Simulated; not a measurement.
Q: Species: Lr5+. Configuration: [Rn] 5f12. Method: Dirac Kohn-Sham, relativistic LDA (MacDonald-Vosko exchange, VWN5 correlation), spin-unpolarised, spherical densities, finite nucleus; open shells fill j = l - 1/2 first; Fermi nuclear charge, rms radius 5.95 fm (estimated from 0.836 A^(1/3) + 0.57 fm); computed with a radial shooting solver on a logarithmic mesh with Libxc functionals. Some entries of the table are withheld. Estimate them.

| orbital | occ. | eigenvalue (Ry) | <r^2> (bohr^2) | r(max) (bohr) |
|---|---|---|---|---|
| 1s1/2 | 2 | -11172.94 | 0.0001892 | (1) |
| 2s1/2 | 2 | -2187.949 | 0.002729 | 0.04069 |
| 2p1/2 | 2 | -2122.361 | 0.001822 | 0.02792 |
| 2p3/2 | 4 | -1629.383 | 0.002972 | 0.03835 |
| 3s1/2 | 2 | -575.4321 | 0.01776 | 0.1157 |
| 3p1/2 | 2 | -544.5671 | 0.01571 | 0.1061 |
| 3p3/2 | 4 | -427.4902 | 0.02169 | 0.1265 |
| 3d3/2 | 4 | -379.2506 | 0.01601 | 0.09625 |
| 3d5/2 | 6 | -357.1361 | 0.01756 | 0.1015 |
| 4s1/2 | 2 | -159.2558 | 0.08049 | 0.2560 |
| 4p1/2 | 2 | -144.6736 | 0.07895 | 0.2508 |
| 4p3/2 | 4 | -112.4182 | 0.1041 | 0.2891 |
| 4d3/2 | 4 | -89.49887 | 0.1004 | 0.2751 |
| 4d5/2 | 6 | -83.83893 | 0.1079 | 0.2855 |
| 4f5/2 | 6 | -53.47508 | 0.09580 | 0.2363 |
| 4f7/2 | 8 | -51.86719 | 0.09921 | 0.2408 |
| 5s1/2 | 2 | -40.91290 | 0.3227 | 0.5168 |
| 5p1/2 | 2 | -34.73292 | 0.3409 | 0.5253 |
| 5p3/2 | 4 | -26.07775 | 0.4496 | 0.6005 |
| 5d3/2 | 4 | -17.03179 | 0.5312 | (2) |
| 5d5/2 | 6 | -15.74745 | 0.5742 | (3) |
| 6s1/2 | 2 | -9.54314 | 1.472 | 1.065 |
| 6p1/2 | 2 | -7.56486 | (4) | 1.138 |
| 6p3/2 | 4 | -6.01400 | (5) | 1.333 |
| 5f5/2 | 6 | -5.54690 | 0.9923 | 0.7471 |
| 5f7/2 | 6 | -5.33130 | 1.044 | 0.7623 |
| 6d3/2 | 0 | -3.71039 | 3.861 | 1.638 |
| 6d5/2 | 0 | -3.56216 | 4.161 | 1.707 |
| 7s1/2 | 0 | (6) | 6.620 | 2.315 |

A: 
(1) 1s1/2 r(max) (bohr): 0.006544
(2) 5d3/2 r(max) (bohr): 0.6304
(3) 5d5/2 r(max) (bohr): 0.6535
(4) 6p1/2 <r^2> (bohr^2): 1.747
(5) 6p3/2 <r^2> (bohr^2): 2.403
(6) 7s1/2 eigenvalue (Ry): -3.40566

Timing: the calculation behind this took 0.19 s (wall time) on one thread (processor not recorded).
